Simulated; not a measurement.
Values are calculated unless marked as measured or tabulated.
Q: Fl, configuration [Rn] 5f14 6d9 7s2 7p2 6f1 (a chosen configuration; the ground configuration is not known). Code: a radial shooting solver on a logarithmic mesh with Libxc functionals. Model: scalar-relativistic Kohn-Sham, AM05, spin-polarised, spherical densities, point nucleus; open shells are filled with parallel spins first (spin-orbit coupling, left out, can overturn this in heavy ions). Some entries of the table are withheld. Estimate them.

orbital  occ.  eigenvalue (eV)  r(max) (bohr)
1s up       1        -203783.5       0.004914
1s down     1        -203783.4       0.004914
2s up       1        -41908.55        0.03275
2s down     1        -41908.49        0.03275
2p up       3        -30724.16        0.03109
2p down     3        -30724.10        0.03109
3s up       1        -11280.31        0.09550
3s down     1        -11280.28        0.09550
3p up       3        -8313.189         0.1055
3p down     3        -8313.153         0.1055
3d up       5        -6647.438        0.08760
3d down     5        -6647.391        0.08760
4s up       1        -3259.558         0.2122
4s down     1        -3259.502         0.2122
4p up       3        -2303.788         0.2408
4p down     3        -2303.734         0.2408
4d up       5        -1670.947         0.2438
4d down     5        -1670.887         0.2438
4f up       7        -1091.917         0.2048
4f down     7        -1091.859         0.2048
5s up       1        -871.1647         0.4218
5s down     1        -871.0523         0.4218
5p up       3        -551.8281         0.4889
5p down     3        -551.7226         0.4889
5d up       5        -319.6250         0.5372
5d down     5        -319.5077         0.5372
6s up       1        -175.3715         0.8294
6s down     1        -175.0146         0.8291
5f up       7        -108.4026         0.5886
5f down     7        -108.2199         0.5886
6p up       3         -87.5287          1.015
6p down     3         -86.9625          1.014
6d up       5         -26.4171            (1)
6d down     4         -25.5491            (2)
7s up       1         -24.0054          1.839
7s down     1         -22.7072          1.826
7p up       2          -9.3066            (3)
7p down     0          -7.7579            (4)
6f up       1              (5)          16.36

A: 
(1) 6d up r(max) (bohr): 1.286
(2) 6d down r(max) (bohr): 1.283
(3) 7p up r(max) (bohr): 2.603
(4) 7p down r(max) (bohr): 2.590
(5) 6f up eigenvalue (eV): -0.4675

Time and hardware: the run behind this needed 0.81 s (wall time) on one thread (processor not recorded).
